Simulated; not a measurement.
**One elementary step**

Start structure (Si₂H₈O₂F₂, closed shell), relaxed at PBE0-D4/def2-TZVP:

Si1  (-2.006, -0.461, -0.010)
Si2  (-0.221, -0.403, 1.500)
F3  (-1.913, -1.732, -0.977)
F4  (-3.327, -0.745, 0.858)
H5  (-2.315, 0.755, -0.785)
H6  (1.010, 0.357, -1.296)
O7  (0.134, -0.026, -1.487)
H8  (2.452, 1.163, 0.268)
O9  (2.549, 1.098, -0.686)
H10  (-0.656, -0.590, 2.911)
H11  (0.788, -1.447, 1.176)
H12  (0.452, 0.927, 1.419)
H13  (0.288, -0.878, -1.901)
H14  (2.765, 1.983, -0.989)
(Å)

The step: Si₂H₄F₂ ([F][SiH]([F])[SiH3]) + H₂O + H₂O → SiH₂OF₂ ([OH][SiH]([F])[F]) + SiH₄ + H₂O; bonds formed: Si1–O7, Si2–H8, H6–O9; bonds broken: Si1–Si2, H6–O7, H8–O9. Computed with an electronic-structure code (basis: def2-TZVPP and def2-QZVPP); correlated methods freeze the cores. Extrapolation: Hartree–Fock as exp(−7.88 √X), correlation as X^−2.97. Energies below are by CCSD(T) at an estimated basis limit (MP2 extrapolated from triple and quadruple zeta, plus CCSD(T) − MP2 in triple zeta).

Question: What are the electronic barrier and the energy of the step, from the start structure to the end structure? (Judge from chemistry; the value comes from the calculation.)

Answer: By the calculation: Barrier 1.995 eV; step energy -1.116 eV (downhill); reverse barrier, their difference, 3.111 eV. Barrier and step energy count from the start structure, the reverse barrier from the end structure.

The saddle point: One imaginary mode of 1066i cm⁻¹.
| pair | start (Å) | saddle (Å) | end (Å) |
| --- | --- | --- | --- |
| Si1–O7 | 2.64 | 1.78 | 1.62 |
| Si2–H8 | 3.33 | 1.89 | 1.48 |
| H6–O9 | 1.81 | 1.06 | 0.96 |
| Si1–Si2 | 2.34 | 2.59 | 4.30 |
| H6–O7 | 0.97 | 1.42 | 2.02 |
| H8–O9 | 0.96 | 1.21 | 3.03 |

Zero-point energy (harmonic, PBE0-D4): ZPE is 2.412 eV at the start and 2.308 eV at the saddle, so the barrier goes from 1.995 to 1.890 eV.

T1 diagnostic: at most 0.013.

Labels in which every atom is bracketed show which atoms are joined, not bond orders.

For scale, one of the runs: CCSD(T)/def2-TZVPP, 320 basis functions, launched by `dft run in.yaml --threads 4 --pin off --events-out ev --progress --plain --max-ram 41984MiB --backend cuda --devices 0, --max-vram 37GiB`. The run took 11 s on 4 CPU threads of an AMD EPYC 7R13 and a share of one NVIDIA H100 (shared host), with 0.83 GiB of host memory at its peak.
